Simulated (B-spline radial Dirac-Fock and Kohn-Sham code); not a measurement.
Hs⁴⁺: non-radiative channels of the N6 vacancy

System: the Hs⁴⁺ ion, configuration [Rn] 5f14 6d4 (predicted ground configuration).

The computed values come from an atomic code on a B-spline grid: independent-particle rates on relativistic LDA orbitals of the hole state (multipoles up to L = 3, Coulomb Auger matrix elements, transition energies from Dirac-Fock). Kinetic energies are configuration averages from the vacuum level; the two-hole energies are estimated from single-hole states.

```
transition  kinetic energy (eV)  width (meV)  share (%)
   N6-O2O5                 5.31         43.0        3.3
   N6-O1O6                81.92          100        7.8
   N6-O1O7                86.58         26.9        2.1
   N6-O2P1                124.4         7.34        0.6
   N6-O3O4                144.6         36.4        2.8
   N6-O2P2                162.6         4.11        0.3
   N6-O3O5                170.4         22.5        1.7
   N6-O2O6                185.5         92.3        7.1
   N6-O2O7                189.3         18.3        1.4
   N6-O2P3                196.6         6.25        0.5
   N6-O4O5                319.9         12.1        0.9
   N6-O3O6                347.5          136       10.5
   N6-O3O7                352.6         7.45        0.6
   N6-O4O6                500.9          122        9.4
   N6-O4O7                503.4         9.78        0.8
   N6-O5O6                522.9          185       14.3
   N6-O5O7                528.9         4.13        0.3
   N6-O6P1                639.8         18.2        1.4
   N6-O6P2                677.7         17.7        1.4
   N6-O6O6                702.0          131       10.1
   N6-O6O7                706.0          214       16.6
   N6-O6P3                711.5         23.3        1.8
   N6-O6P4                754.7         6.00        0.5
   N6-O6P5                757.1         8.88        0.7
```

The listed channels hold 97 % of the non-radiative rate. Summed by principal shells, of 1.29 eV in all: NOO 90.4 %, NOP 9.5 %.
